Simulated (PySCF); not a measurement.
Compound: C₁₁H₈O.
SMILES with atom numbers: `[O:1]=[CH:2][c:3]1[cH:4][cH:5][c:6]2[cH:7][cH:8][cH:9][cH:10][c:11]2[cH:12]1` (hydrogens: H13 on C2; H14 on C4; H15 on C5; H16 on C7; H17 on C8; H18 on C9; H19 on C10; H20 on C12)

Computed with B3LYP/def2-SVP geometry optimisation, gas phase (PySCF).

Entries marked ? are missing.

```tsv
coordinate	value
O1=C2	?
C2–C3	1.485 Å
C3–C4	?
C4–C5	1.377 Å
C5–C6	1.425 Å
C6–C7	1.423 Å
C7–C8	1.379 Å
C8–C9	1.419 Å
C9–C10	?
C10–C11	1.425 Å
C11–C12	1.417 Å
C3–C12	1.387 Å
C6–C11	1.439 Å
C2–H13	1.122 Å
C4–H14	1.094 Å
C5–H15	1.093 Å
C7–H16	1.093 Å
C8–H17	1.093 Å
C9–H18	1.093 Å
C10–H19	1.093 Å
C12–H20	1.093 Å
O1–C2–C3	?
C2–C3–C4	120.1°
C2–C3–C12	119.9°
C4–C3–C12	120.0°
C3–C4–C5	?
C4–C5–C6	?
C5–C6–C7	122.3°
C5–C6–C11	118.9°
C7–C6–C11	118.8°
C6–C7–C8	120.8°
C7–C8–C9	120.5°
C8–C9–C10	120.2°
C9–C10–C11	120.7°
C10–C11–C12	122.1°
C6–C11–C10	119.0°
C6–C11–C12	118.9°
```

Q: Fill in the missing values.

A: 
- O1=C2 = 1.210 Å, drawn double (aldehyde oxygen to aldehyde carbon); 0.18 Å below the sum of covalent radii, 1.39 Å.
- C3–C4 = 1.422 Å, aromatic (substituted aromatic carbon to aromatic CH carbon); 0.04 Å below the sum of covalent radii, 1.46 Å.
- C9–C10 = 1.378 Å, aromatic (both ends aromatic CH carbon); 0.08 Å below the sum of covalent radii, 1.46 Å.
- O1–C2–C3 = 125.0°, at the aldehyde carbon; the outer atoms are 2.393 Å apart.
- C3–C4–C5 = 120.4°, at the aromatic CH carbon, inside a 6-membered ring; the outer atoms are 2.430 Å apart.
- C4–C5–C6 = 120.8°, at the aromatic CH carbon, inside a 6-membered ring; the outer atoms are 2.436 Å apart.

Radii are Cordero's, carbon taken as 0.76, 0.73 or 0.69 Å for four, three, and two or fewer neighbours.

B3LYP/def2-SVP frequencies: not computed here. One conformer, not necessarily the lowest (O1–C2–C3–C4 180°).

Hardware: Intel Xeon 6975P-C, 4 threads, shared host with 192 logical CPUs at a one-minute load of 94. Cost: 31 s wall, 3.0 min CPU, 1.2 GiB resident at most. That covers the optimisation of the geometry.
